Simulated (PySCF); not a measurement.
A survey of 31P NMR shifts

Computational details: σ from GIAO-PBE0/pcSseg-1, GFN2-xTB geometry, in PySCF 2.14 (non-relativistic Hamiltonian, rapidly exchanging positions averaged, a single conformation, isolated molecule).

Shieldings were converted by a linear fit to measured shifts: 31P (scatter 18.1 ppm rms vs H3PO4, solution or neat liquid). A few per cent of atoms miss by over 2 rms, more outside the fitted compound classes.

Q: Give the 31P shifts of `CC(=O)p1c(F)ccc1[SiH3]`, `CSc1cccc(C#N)p1`, `C[C@@H]1C[P@]1(=O)c1ccco1`.

A: 
| compound | environment | δ (ppm) |
| --- | --- | --- |
| CC(=O)p1c(F)ccc1[SiH3] | ring phosphorus | 26.2 |
| CSc1cccc(C#N)p1 | phosphorus bonded to 2 C, in a 6-membered ring | 186.4 |
| C[C@@H]1C[P@]1(=O)c1ccco1 | phosphorus bonded to 3 C, O, in a 3-membered ring | -58.3 |

Q: Order these by 31P shift, lowest first.
A. F[SiH](F)[SiH2]P
B. O=P1(c2ccco2)CCC1
C. CSc1cccpc1C#N
D. C#Cc1nc(SC)ccp1
E. CNC#P
F. C[P@](=O)(O)c1ccccc1

A: A (-262.1 ppm, phosphorus bonded to Si, 2 H), E (-70.8 ppm, phosphorus bonded to C), B (6.9 ppm, phosphorus bonded to 3 C, O, in a 4-membered ring), F (31.3 ppm, phosphorus bonded to 2 C, 2 O), D (178.1 ppm, phosphorus bonded to 2 C, in a 6-membered ring), C (231.5 ppm, phosphorus bonded to 2 C, in a 6-membered ring).

Run times: 9 timed runs behind this (PBE0/pcSseg-1 NMR shielding; inputs of 8 to 19 atoms) took 4.4 s to 3.1 min of wall time each (median 53 s), on one thread of various Arm Neoverse and Intel Xeon processors (where recorded). Some hosts were shared with other jobs, which can slow a run.
